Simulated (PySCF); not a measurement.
**Polarisability and C₆ of Po (polonium, neutral)**

[Xe] 4f14 5d10 6s2 6p4, high-spin 3P determinant. Computed with PySCF 2.14 in x2c-TZVPPall with one added diffuse shell each of s, p, d, f type (12s8p7d4f, 99 functions), with the spin-free X2C one-electron Hamiltonian (Gaussian nucleus). Coupled (time-dependent) response in atomic units; α is the mean over directions.

```tsv
method	mean α (bohr³)	α xx, yy, zz	C₆ (like pair)	S(−4)
BLYP	48.69	45.22, 55.62, 45.22	603.8	585.2
```

S(−4) is the Cauchy moment in α(ω) = α(0) + S(−4) ω² + …

Reference α: 44 ± 4 bohr³ (recommended; Schwerdtfeger and Nagle, table of static dipole polarizabilities (2023 update)). Published C₆: 424.0 (Gould and Bucko (2016)).

Spin-orbit coupling is absent.

α(iu) at BLYP:

```json
{"u (hartree)": "0", "α(iu) (bohr³)": "48.69"}
{"u (hartree)": "0.0500", "α(iu) (bohr³)": "47.28"}
{"u (hartree)": "0.100", "α(iu) (bohr³)": "43.63"}
{"u (hartree)": "0.200", "α(iu) (bohr³)": "34.10"}
{"u (hartree)": "0.300", "α(iu) (bohr³)": "25.91"}
{"u (hartree)": "0.500", "α(iu) (bohr³)": "15.92"}
{"u (hartree)": "0.750", "α(iu) (bohr³)": "9.951"}
{"u (hartree)": "1.00", "α(iu) (bohr³)": "6.952"}
{"u (hartree)": "1.50", "α(iu) (bohr³)": "4.127"}
{"u (hartree)": "2.00", "α(iu) (bohr³)": "2.824"}
{"u (hartree)": "3.00", "α(iu) (bohr³)": "1.613"}
{"u (hartree)": "5.00", "α(iu) (bohr³)": "0.7432"}
```

The components differ because the open shell of this determinant is not spherical; for a pure term their mean is the scalar polarisability.

Spin-orbit coupling is strong in this species (close to jj coupling), so the high-spin LS determinant is a model state, not a physical level.
